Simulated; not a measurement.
Series: Si29H36 with surface Si-H replaced by Si-NH2. All species are isolated molecules in the gas phase. Each species was relaxed from one start; no search for lower structures was made at this level.

Calculation: PBE-D3(BJ)/def2-SVP.

| species | LUMO (eV) | HOMO (eV) |
|---|---|---|
| 0 of 12 monohydride sites (Si29H36 nanodot) | ? | ? |
| 2 of 12 monohydride sites (Si29H34(NH2)2 nanodot, groups spread as far apart as possible) | -2.35 | -5.52 |
| 4 of 12 monohydride sites (Si29H32(NH2)4 nanodot, groups spread as far apart as possible) | -2.25 | -5.44 |
| 6 of 12 monohydride sites (Si29H30(NH2)6 nanodot, groups spread as far apart as possible) | -2.21 | -5.11 |

Question: Some entries are withheld; supply them.

Answer: 
- 0 of 12 monohydride sites (Si29H36 nanodot), LUMO (eV): -2.43
- 0 of 12 monohydride sites (Si29H36 nanodot), HOMO (eV): -6.21
